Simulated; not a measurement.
Lr IV, configuration [Rn] 5f14 (the NIST ground configuration). Method: scalar-relativistic Kohn-Sham, SCAN, spin-polarised, spherical densities, finite nucleus; meta-GGA in the generalised Kohn-Sham scheme; Fermi nuclear charge, rms radius 5.95 fm (estimated from 0.836 A^(1/3) + 0.57 fm); computed with a radial shooting solver on a logarithmic mesh with Libxc functionals.

Local quantities along the radius. ELF = 1/(1 + alpha^2) is the electron localisation function; alpha = (tau - tau_W)/tau_unif compares the Pauli kinetic energy density with that of the uniform gas (summed over spins); -r V(r) is the screened charge that the Kohn-Sham potential of spin up presents (atomic units); 4 pi r^2 rho is in e/bohr; r v_xc is r times the local exchange-correlation potential of spin up (hartree bohr, multiplicative part alone). tau is taken from the large components.

r (bohr)    ELF    alpha  -r V(r)  4 pi r^2 rho   r v_xc
0.001169  1.000  0.02143    102.2         48.83  -0.2286
0.001572  0.999  0.02714    101.8         66.48  -0.2700
0.002096  0.999  0.03591    101.4         87.15  -0.3176
0.002819  0.997  0.05116    100.9         110.6  -0.3738
0.003759  0.994  0.07826    100.2         132.7  -0.4346
0.005054  0.982   0.1342    99.21         149.6  -0.5039
0.006741  0.940   0.2534    98.05         155.5  -0.5882
0.008991  0.786   0.5218    96.64         149.1  -0.7313
0.01209   0.478    1.045    94.42         136.7  -0.5212
0.01612   0.335    1.409    92.11         135.7  -0.6628
0.02168   0.480    1.040    88.95         160.5  -0.6554
0.02891   0.707   0.6434    85.54         197.7   -1.008
0.03887   0.726   0.6147    81.08         207.7   -1.157
0.05184   0.472    1.058    75.59         178.5  -0.9009
0.0697    0.374    1.295    69.49         169.6   -1.068
0.09297   0.645   0.7422    62.99         202.4   -1.544
0.124     0.638   0.7534    55.34         186.5   -1.432
0.1667    0.327    1.434    47.18         136.2   -1.387
0.2223    0.592   0.8308    39.42         152.1   -1.875
0.2989    0.680   0.6862    31.41         131.7   -1.890
0.3987    0.315    1.476    24.20         68.28   -1.457
0.5361    0.530   0.9410    17.76         57.63   -1.420
0.715     0.615   0.7910    12.60         49.22   -1.617
0.9613    0.461    1.081    8.407         28.94   -1.372
1.282     0.509   0.9829    5.908         16.29   -1.263
1.71      0.486    1.029    4.543         7.081   -1.081
2.299     0.211    1.933    3.589         1.701  -0.5172
3.066     0.019    7.171    3.360        0.1952  -0.3543
4.123     0.000    62.54    3.134      0.007766  -0.1341

On this mesh the ELF has minima near r = 0.016, 0.060, 0.17, 0.40, 0.96 bohr, which separate the shells, and maxima near 0.033 (0.75), 0.11 (0.70), 0.26 (0.71), 0.62 (0.65), 1.5 (0.53).

Time and hardware: the run behind this took 0.41 s on one thread (processor not recorded).
